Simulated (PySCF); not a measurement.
H4Ge, charge -1, doublet, at the geometry of the source list (a state made from the parent by changing its charge; the spin is typed, not shown lowest) (in this run its highest filled SCF level lies above zero, so its values depend strongly on the basis, on diffuse functions most of all); PBE0/cc-pVDZ (PySCF).

Starting point, a job that works:

Here is a job for PySCF.
```python
from pyscf import gto, scf, dft

mol = gto.M(
    atom='''
Ge   -0.00010000    0.00050000    0.00380000
H    -0.61730000   -0.84450000   -1.04740000
H     0.54370000   -0.86430000    1.07870000
H    -1.02370000    0.91470000    0.56500000
H     1.09740000    0.79370000   -0.60010000
''',
    basis='cc-pvdz',
    charge=-1,
    spin=1,
    verbose=4,
)

mf = dft.UKS(mol)
mf.xc = 'pbe0'
mf.kernel()
```

It converges to -2078.95001 Eh.

Edit:
```diff
 mf = dft.UKS(mol)
-mf.xc = 'pbe0'
+mf.xc = '0.25*HF + PBE, PBE'
 mf.kernel()
```

### Question
What happens when this is run?

### Answer
The exchange weights add up to more than one. The run ends without an error, but with the wrong result: -2098.67046 Eh against -2078.95001 Eh for the correct input (-19.72 Eh). Signs: functional in use 0.25*HF + PBE, PBE in place of pbe0.

Edit:
```diff
 mf = dft.UKS(mol)
-mf.xc = 'pbe0'
+mf.xc = '25*HF + 0.75*PBE, PBE'
 mf.kernel()
```

### Question
What happens when this is run?

### Answer
Exact exchange was typed in per cent. The run ends without an error, but with the wrong result: -4111.56248 Eh against -2078.95001 Eh for the correct input (-2032.61 Eh). Signs: functional in use 25*HF + 0.75*PBE, PBE in place of pbe0.

Edit:
```diff
 mf = dft.UKS(mol)
-mf.xc = 'pbe0'
+mf = mf.define_xc_('0.25*HF + 0.75*PBE, PBE', xctype='GGA')
 mf.kernel()
```

### Question
What happens when this is run?

### Answer
The hybrid was given through define_xc_ with an HF term. The run ends without an error, but the exact-exchange term is dropped: -2059.27018 Eh against -2078.95001 Eh for the correct input.
